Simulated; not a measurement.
`FC[S][SnH2][Cl]` and `CSSCF` differ in one atom or group.

PBE0-D4/def2-TZVP geometries, multiplicity 1. Each molecule was computed in one conformer, which needn't be the lowest.

Elements past krypton have def2 core potentials.

| property | `FC[S][SnH2][Cl]` |
| --- | --- |
| HOMO–LUMO gap (PBE0/def2-TZVPP) / eV | 6.45 |
| HOMO–LUMO gap (ωB97M-V/def2-TZVPP) / eV | 10.47 |
| HOMO energy (ωB97M-V/def2-TZVPP) / eV | -9.86 |
| LUMO energy (PBE0/def2-TZVPP) / eV | -1.23 |
| HOMO energy (PBE0/def2-TZVPP) / eV | -7.67 |
| HOMO energy (PBE/def2-TZVPP) / eV | -6.44 |

**Question.** Give the same properties after the change, and the shifts. (Best estimate.)

**Answer.** The program gave:
```
                               property  `CSSCF`  shift
   HOMO–LUMO gap (PBE0/def2-TZVPP) / eV     6.54   0.09
HOMO–LUMO gap (ωB97M-V/def2-TZVPP) / eV    10.78   0.31
  HOMO energy (ωB97M-V/def2-TZVPP) / eV    -9.17   0.69
     LUMO energy (PBE0/def2-TZVPP) / eV    -0.46   0.77
     HOMO energy (PBE0/def2-TZVPP) / eV    -6.99   0.68
      HOMO energy (PBE/def2-TZVPP) / eV    -5.78   0.66
```

With PBE0 the HOMO rises by 0.68 eV and the LUMO rises by 0.77 eV, so the gap widens by about 0.09 eV. PBE moves the HOMO by 0.66 eV and ωB97M-V by 0.69 eV.

Positive LUMOs are unbound, so they and the gaps depend on the basis.

Wall times of runs on species here (9 to 10 atoms): PBE0-D4/def2-TZVPP single point (2 runs), 3.6 to 7 s each; wB97M-V/def2-TZVPP single point (2 runs), 12 to 23 s each; PBE0-D4/def2-TZVP relaxation (2 runs), 32 to 91 s each. They ran on 4 threads of Arm Neoverse N1 or Arm Neoverse V1. The hosts were shared, and the program was a development build.
